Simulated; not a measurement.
The same group exchange along the group F, Cl, I.

Gas-phase electronic energies from the program, PBE0-D4/def2-TZVP geometries. CCSD(T)/CBS adds triple-zeta CCSD(T) − MP2 to the extrapolated MP2 energy (def2 sets, frozen cores). This one scheme is used for every species. DFT in def2-TZVPP. def2 core potentials past Kr. For I outer-core shells are correlated without core-valence functions, which leaves a few kJ/mol of doubt a bond. One conformer a species, not always the lowest.

```json
{"reaction": "`C=C(C)F` + `CC=O` → `C=C(C)C(C)=O` + H–F", "HF/CBS(def2) (kcal/mol)": "-8.6", "ωB97X-V (kcal/mol)": "-12.0", "B2PLYP (kcal/mol)": "-12.4", "MP2/CBS(def2) (kcal/mol)": "-19.5", "CCSD(T)/CBS(def2) (kcal/mol)": "-16.7"}
{"reaction": "`C=C(C)Cl` + `CC=O` → `C=C(C)C(C)=O` + HCl", "HF/CBS(def2) (kcal/mol)": "-10.9", "ωB97X-V (kcal/mol)": "-11.9", "B2PLYP (kcal/mol)": "-11.2", "MP2/CBS(def2) (kcal/mol)": "-12.7", "CCSD(T)/CBS(def2) (kcal/mol)": "-12.8"}
{"reaction": "`C=C(C)I` + `CC=O` → `C=C(C)C(C)=O` + HI", "HF/CBS(def2) (kcal/mol)": "-11.1", "ωB97X-V (kcal/mol)": "-11.1", "B2PLYP (kcal/mol)": "-9.5", "MP2/CBS(def2) (kcal/mol)": "-7.9", "CCSD(T)/CBS(def2) (kcal/mol)": "-9.4"}
```

Largest T1 diagnostic: 0.014, for `CC=O`.

Wall times of runs on species here (2 to 14 atoms): PBE0-D4/def2-TZVPP single point (8 runs), 0.15 to 3.9 s each; CCSD(T)/def2-TZVPP single point (8 runs), 0.25 s to 19 min each. They ran on 2 to 4 threads of Arm Neoverse V1 or Arm Neoverse V2 (where recorded). Some hosts were shared, so the times are rough. The program was a development build.
